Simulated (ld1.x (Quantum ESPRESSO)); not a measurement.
Pseudopotential generation for osmium (Os): TM semilocal, PBEsol, scalar-relativistic.

- Element: osmium
- Generator: ld1.x (Quantum ESPRESSO) 7.5
- Type: norm-conserving Troullier–Martins (semilocal form)
- Functional: PBEsol
- Relativity: scalar-relativistic
- Frozen core: [Xe] 4f14
- Valence charge: 8
- Reference configuration: 5d6 6s2 6p0
- Partial waves: 6s (bound): rc 1.95 bohr; 6p (bound, empty): rc 3.30 bohr; 5d (bound): rc 1.45 bohr
- Local potential: the d channel
- Core correction: a·sin(br)/r model core, default radius (core density twice the valence density)

What the tests gave:

```
Cutoffs needed           : 35 Ry and 70 Ry (the cutoffs (Ry, on a coarse ladder) from which the occupation-weighted sum of valence levels, in a spherical-Bessel basis at the reference potential, stays within 10 and 1 mRy of its value at 400 Ry)
Ghost test               : no extra level below or beside the all-electron valence levels (s, p, d tested); the semilocal form is local in each channel, so this says nothing of the separable form that plane-wave codes build from it (spherical-Bessel basis up to 400 Ry, 20 bohr box)
Largest excitation error : -439 meV (all-electron minus pseudo) for 5d4 6s0 6p0, out of 7 test configurations
```

Generation and tests took about 1.3 s on one core of a shared server CPU.
